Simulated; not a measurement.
The gradient vanishes at this geometry of C2H9NSi, reached from a start meant as C2H9NSi (point group C1).

```xyz
13

C     -0.4796     1.4545     0.4085
N     -1.1663    -0.7521    -0.3672
C     -0.0263     0.1924    -0.2571
Si     1.5878    -0.6122    -0.0789
H     -1.2597     1.9941    -0.1709
H     -0.8962     1.3235     1.4391
H      0.3630     2.1542     0.5052
H     -1.9233    -0.3680    -0.9609
H     -0.8381    -1.6196    -0.8146
H     -1.6486    -1.0347     0.5308
H      2.1197    -1.0734     1.2739
H      1.4736    -1.8968    -0.8752
H      2.6939     0.2379    -0.6328
```
Charge 0, spin multiplicity 1.

Question: Minimum or saddle, according to PBE/def2-TZVP, restricted?

Answer: Minimum. Vibrational wavenumbers (cm⁻¹): 128, 162, 222, 246, 306, 322, 580, 613, 652, 832, 894, 926, 944, 956, 990, 1046, 1079, 1242, 1354, 1407, 1408, 1445, 1543, 1617, 1982, 2055, 2127, 2760, 2787, 2863, 3028, 3178, 3360. Another start of this set ends 57.2 kcal/mol lower at this level (the intended structure, SMILES CN(C)[SiH3]; Cs).
